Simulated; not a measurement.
Reaction (cleavage of the Si–Si bond): `[SiH3][SiH]1C[Se]1` + `NBF` → `FBN[SiH3]` + `C1[SiH2][Se]1`

Isolated molecules relaxed with PBE0-D4/def2-TZVP; ΔE leaves out vibrations. CCSD(T)/CBS adds triple-zeta CCSD(T) − MP2 to the extrapolated MP2 energy (def2 sets, frozen cores). This one scheme is used for every species. Functionals use def2-TZVPP. For Se outer-core shells are correlated without core-valence functions, which leaves a few kJ/mol of doubt a bond. Scalar relativity is left out up to krypton. One conformer a species, not always the lowest.

CCSD(T)/CBS gives -0.33 eV.

Problem. Another level gave -0.52 eV. Which?
A. PBE0/def2-TZVPP
B. PBE-D4/def2-TZVPP
C. ωB97M-V/def2-TZVPP
D. HF/def2-TZVPP

Solution. D. HF/def2-TZVPP -0.52, PBE-D4 -0.10, PBE0 -0.18, ωB97M-V -0.36 eV.

Largest T1 diagnostic among the species: 0.012.

In def2-TZVPP, CCSD(T) changes the Hartree–Fock value by +0.20 eV (the triples alone add +0.03 eV) and MP2 changes it by +0.15 eV. From PBE to PBE0 (25 % exact exchange), in def2-TZVPP and without D4, ΔE moves by −0.06 eV.

CCSD(T)/CBS has its own doubt, a few kJ/mol and more with outer-core shells, so smaller differences from it don't rank the levels.

Wall times of runs on species here (6 to 10 atoms): PBE-D4/def2-TZVPP single point (4 runs), 0.45 to 3.2 s each on 2 to 4 threads; PBE0-D4/def2-TZVP vibrational analysis (3 runs), 11 to 93 s each on 2 threads. They ran on Arm Neoverse V1 or Intel Xeon 6975P-C (where recorded). Some hosts were shared, so the times are rough. The program was a development build.
